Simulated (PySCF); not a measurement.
Do core-level shifts follow atomic charges?

Species: AlMe2(acnac), C7H14AlNO.
Geometry (PBE0-D3(BJ)/def2-SVP, Å), atoms numbered from 1 in this order:
```xyz
24
C7H14AlNO angstrom
Al     1.1798    0.1428    0.8899
C      0.9102    0.2080    2.8373
H     -0.1578    0.2507    3.1109
H      1.3957    1.0919    3.2861
H      1.3396   -0.6732    3.3461
C      3.0056    0.1594    0.1607
H      3.0186    0.1661   -0.9425
H      3.5905   -0.7189    0.4866
H      3.5676    1.0477    0.4974
O      0.1312    1.4145    0.0552
C     -0.8928    1.2731   -0.6998
C     -1.5129    2.5484   -1.1787
C     -1.4223    0.0408   -1.0751
C     -0.8908   -1.2066   -0.6712
C     -1.5615   -2.4599   -1.1588
N      0.1578   -1.3199    0.1164
H     -2.3799    2.3819   -1.8293
H     -1.8170    3.1482   -0.3068
H     -0.7542    3.1363   -1.7178
H     -2.2954    0.0341   -1.7258
H     -2.3662   -2.2472   -1.8725
H     -1.9898   -3.0106   -0.3061
H     -0.8264   -3.1207   -1.6441
H      0.4127   -2.2873    0.3016
```

Binding energies: PySCF 2.14.0, delta-SCF UKS SCAN, pcX-2 on the ionised atom, pcseg-1 elsewhere, spin-free X2C. Charges: PBE0/pcSseg-1 (pcSseg-2 on Al) ground-state density, for the ionised atom.

| atom | environment | C 1s (eV) | Mulliken (e) | IAO (e) | Hirshfeld (e) | ESP (e) |
| --- | --- | --- | --- | --- | --- | --- |
| C2 | carbon bonded to Al and 3 H | 288.67 | -0.690 | -0.820 | -0.297 | -0.882 |
| C13 | carbon bonded to 2 C and H | 289.86 | -0.246 | -0.339 | -0.130 | -0.944 |
| C12 | carbon bonded to C and 3 H | 290.89 | -0.217 | -0.438 | -0.115 | -0.658 |
| C15 | carbon bonded to C and 3 H | 291.31 | -0.202 | -0.434 | -0.107 | -0.575 |
| C14 | carbon bonded to 2 C and N | 292.16 | +0.098 | +0.226 | +0.114 | +0.787 |

Give the correlation coefficient and slope of binding energy on charge for each scheme.

Mulliken: r = 0.94, slope 4.5 eV per e; Hirshfeld: r = 0.92, slope 8.5 eV per e; IAO: r = 0.84, slope 3.0 eV per e; ESP: r = 0.78, slope 1.5 eV per e. On 5 points no scheme stands out.

The point-charge model writes a binding energy as kq + V + constant, with V the potential of the other atoms' charges at the site. What does it give with the IAO charges?

V = Σ 14.40 eV Å × q/r over all other atoms: +9.31 eV at C2, +4.49 eV at C13, +6.71 eV at C12, +6.86 eV at C15, -5.18 eV at C14. Fitting binding energy − V to q gives k = 17.5 eV per e and leaves an rms residual of 0.93 eV, against 0.65 eV for the fit on q alone. The model has no term for differences in relaxation between sites.

Spin contamination (⟨S²⟩ against 0.75 for a pure doublet) is marked for C 1s of C14 (0.87), which makes this value less certain. One conformer (not necessarily the lowest) at the PBE0-D3(BJ)/def2-SVP geometry, without solvent, vibrations or thermal averaging.

Run times: of two timed runs behind this (inputs of 24 atoms), the shorter took 58 s of wall time and the longer 3.1 min, on 2 threads of Intel Xeon Platinum 8375C. For example: PBE0/pcSseg-1 Al:pcSseg-2 NMR shielding, 58 s. The hosts were shared, so the times are rough.
